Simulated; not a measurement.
Relaxation path of C2H8Ge2 (intended: SMILES [CH2]1[GeH2][CH2][GeH2]1) (every atom displaced at random, sigma 0.45 A). Level of theory: PBE0/def2-TZVP, restricted.

```xyz
12

C      0.7107     1.0719     0.9429
Ge     1.1193    -0.5636    -1.2496
C     -0.1238     0.1546    -1.6138
Ge     0.0024    -0.2442     0.8718
H     -0.5630     1.3098     1.5642
H      0.1537    -0.7070     1.9523
H      1.4825     0.5799    -0.5388
H      1.2403    -2.3173    -0.8135
H     -0.3606     0.7958    -1.0710
H     -0.1888    -0.7818    -1.7658
H     -1.9928     1.9818     1.0979
H     -1.4799    -1.2800     0.6236
```
Charge 0, spin multiplicity 1.

Energy above the end point at the optimiser's evaluations (trial steps that it rejected included):

(evaluation, kcal/mol): (1, 638.42); (2, 389.07); (4, 219.92); (5, 174.62); (6, 131.23); (7, 94.70); (9, 64.37); (10, 59.70); (11, 57.69); (12, 55.60); (14, 43.56); (15, 34.21); (16, 24.98); (18, 11.55); (19, 7.93); (20, 3.84); (21, 1.71); (23, 1.01); (24, 0.67); (25, 0.52); (27, 0.48); (28, 0.25); (29, 0.17); (30, 0.10); (32, 0.02); (33, 0.01); (34, 0.00); (35, 0.00); (37, 0.00); (38, 0.00)

Distances along the way (Å):

| evaluation | C1–Ge2 | C1–H6 | Ge4–H11 | C1–H11 |
|---|---|---|---|---|
| 1 | 2.77 | 2.12 | 3.00 | 2.86 |
| 8 | 3.62 | 2.99 | 2.37 | 1.08 |
| 15 | 3.68 | 2.84 | 2.42 | 1.10 |
| 23 | 4.40 | 4.51 | 2.52 | 1.08 |
| 30 | 4.50 | 4.87 | 2.51 | 1.09 |
| 38 | 4.51 | 5.03 | 2.52 | 1.08 |

Outcome: it rearranges, SMILES [CH2]=[GeH][CH2][GeH3]; minimum (C1). Another start of this set ends 30.5 kcal/mol lower at this level (the intended four-membered ring: bonds 4 C–Ge, 4 C–H, 4 Ge–H; D2h).
